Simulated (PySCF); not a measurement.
Al(H)2(Me)(AsH3) (CH8AlAs), SMILES [AsH3].[CH3][AlH2] (of its parts, which are bonded in the computed structure), neutral, multiplicity 1.

The structure is a stationary point at ωB97X-D3(BJ)/def2-SVP. The structure was generated by enumeration; whether it is a known compound was not checked.

Method: C-PCM-M06-2X/def2-SVP run with PySCF.

The values are the electrostatic part of the solvation free energy, E(continuum) − E(gas) at the gas-phase geometry, in a cavity of scaled van der Waals radii (PySCF's table); cavitation and dispersion terms are not included. A continuum can't describe solvent molecules that bind to the metal. In vacuum the orbital gap is 9.25 eV. The dipole moment in vacuum is 3.93 D.

```json
[
 {"solvent": "water", "ε": "78.36", "ΔG(elec) (kcal/mol)": "-7.0", "dipole (D)": "5.14", "gap (eV)": "9.85"},
 {"solvent": "dichloromethane", "ε": "8.93", "ΔG(elec) (kcal/mol)": "-6.2", "dipole (D)": "4.98", "gap (eV)": "9.81"},
 {"solvent": "ethylethanoate", "ε": "5.99", "ΔG(elec) (kcal/mol)": "-5.7", "dipole (D)": "4.90", "gap (eV)": "9.78"}
]
```
